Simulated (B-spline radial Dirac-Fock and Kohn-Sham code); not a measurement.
**Cross section and asymmetry of the 6d5/2 subshell of Ac**

System: the free actinium atom in the configuration 1s2 2s2 2p6 3s2 3p6 3d10 4s2 4p6 4d10 4f14 5s2 5p6 5d10 6s2 6p6 6d1 7s2. The computed 6d5/2 threshold is 4.20 eV; without correlation, outer thresholds are uncertain by 1 to 2 eV. With an open shell the threshold is an average over the terms of the final ion.

Calculated with an atomic code on a B-spline grid, using the independent-particle Dirac-Slater model, thresholds from Dirac-Fock. Interchannel coupling and autoionising resonances are not included, so magnitudes near threshold are approximate.

```
kinetic energy (eV)   σ (Mb)      β
                1.5     6.02  -0.12
                1.9     6.21  -0.13
                2.3     6.38  -0.12
                2.9     6.50  -0.08
                3.7     6.53  -0.02
                4.6     6.43   0.05
                5.7     6.12   0.15
                7.2     5.55   0.26
                9.0     4.72   0.37
               11.2     3.69   0.49
               14.0     2.63   0.62
               17.5     1.71   0.75
               21.9     1.04   0.89
               27.4    0.606   1.04
               34.2    0.342   1.21
               42.8    0.190   1.41
               53.5    0.103   1.63
               66.9   0.0544   1.83
               83.7   0.0261   1.97
              104.7   0.0110   1.96
              130.9  0.00446   1.53
              163.6  0.00227   0.59
              204.6  0.00161  -0.26
              255.8  0.00144  -0.46
              319.9  0.00136  -0.14
              400.0  0.00127   0.22
```

The cross section shows no minimum in this range. Its largest value, 6.53 Mb, lies 4 eV above threshold. β ranges from -0.46 (at 255.8 eV) to 1.97.
